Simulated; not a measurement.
Cu(C2H4)Cl (C₂H₄ClCu), relaxed as a singlet with RKS PBE-D4/def2-SVP, starting from the GFN2-xTB geometry. Force threshold 0.02 eV/Å.

Start:

```xyz
8

Cu    0.5116   -1.0797   -0.2817
C    -0.8685    0.2472    0.2588
C     0.3291    0.8755    0.0361
H    -1.6465    0.2586   -0.4922
H    -1.1925    0.0164    1.2644
H     0.9717    1.1498    0.8615
H     0.5172    1.3933   -0.8942
Cl    1.3779   -2.8612   -0.7528
```

Task: Estimate the energy that the relaxation releases and the steps that it takes.

Result: 9.5 kJ/mol, in 5 steps; 6.5 s on 4 threads of Arm Neoverse V2 on a shared host. No frequencies were taken in this run, so the end may be a saddle point.

Task: Does the start keep its bonding and symmetry?

Result: By distances, no bond broke or formed. The bond that changes most is Cu1–Cl8, from 2.04 to 2.10 Å (atoms count from 1). Point group C2v at the start, C2v at the end, both within 0.05 Å.

Task: Predict the relaxed structure.

Result: 
```xyz
8

Cu    0.5153   -1.0776   -0.2825
C    -0.8922    0.2765    0.2690
C     0.3210    0.9158    0.0438
H    -1.6736    0.2426   -0.5097
H    -1.2087   -0.0063    1.2879
H     1.0024    1.1589    0.8774
H     0.5375    1.4078   -0.9202
Cl    1.3984   -2.9177   -0.7657
```
Bond lengths: 2 × C–Cu 2.03 Å; 1 × Cl–Cu 2.10 Å; 1 × C–C 1.39 Å; 4 × C–H 1.10 Å.
